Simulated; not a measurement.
Reactions of C5H7N (`C=CC=CC=N`).

Gas-phase electronic energies from the program, PBE0-D4/def2-TZVP geometries. CBS: MP2 limit from def2 TZ/QZ plus the TZ coupled-cluster correction, frozen cores. This one scheme is used for every species, atoms too. DFT in def2-TZVPP. No spin–orbit coupling; open shells (•) take unrestricted orbitals. Spin–orbit coupling would lower the free atoms: a little for C. Elements past krypton have def2 core potentials. For In, Sn outer-core shells are correlated without core-valence functions, so the limit isn't a true one: a few kJ/mol of doubt a bond, and 10 to 20 or more in all where bonds break to atoms. One conformer a species, not always the lowest.

```csv
reaction,MP2/CBS(def2) (eV),PBE0-D4 (eV),CCSD(T)/CBS(def2) (eV)
`C=CC=CC=N` + `OCS` → `N=CSCO` + `C=CC=C`,0.03,0.03,0.04
`C=CC=CC=N` → 5 C• + 7 H• + N•,59.04,58.78,57.95
`C=CC=CC=N` + H₂O → `C=C/C=C\O` + `C=N`,0.88,0.72,0.79
`C=CC=CC=N` → `Cn1cccc1`,-1.33,-1.23,-0.98
`C=CC=CC=N` → `Cc1cc[nH]c1`,-1.58,-1.50,-1.24
`C=CC=CC=N` → `C#CC(N)C=C`,1.07,1.39,1.19
`C=CC=CC=N` + `[OH][InH2]` → `C=C[O][InH2]` + `C=CC=N`,0.76,0.67,0.66
`C=CC=CC=N` + H₂ → `C=CC=C` + `C=N`,-0.01,-0.03,-0.11
`C=CC=CC=N` + `[SnH4]` → `N=[CH][SnH3]` + `C=CC=C`,0.38,0.49,0.34
`C=CC=CC=N` + H₂ → `C=CC=N` + `C=C`,0.05,0.04,-0.06
```

Largest T1 diagnostic: 0.017, for `[OH][InH2]`.

Wall-clock times of runs on species here (2 to 13 atoms): PBE0-D4/def2-TZVPP single point (17 runs), 0.05 to 3.3 s each on 2 to 4 threads; PBE0-D4/def2-TZVP vibrational analysis (14 runs), 0.15 s to 3.7 min each on 2 to 4 threads, plus one NVIDIA H100 GPU for one of the runs. They ran on various AMD EPYC, Arm Neoverse and Intel Xeon processors (where recorded). Some hosts and some GPUs were shared with other jobs. The program was a development build.
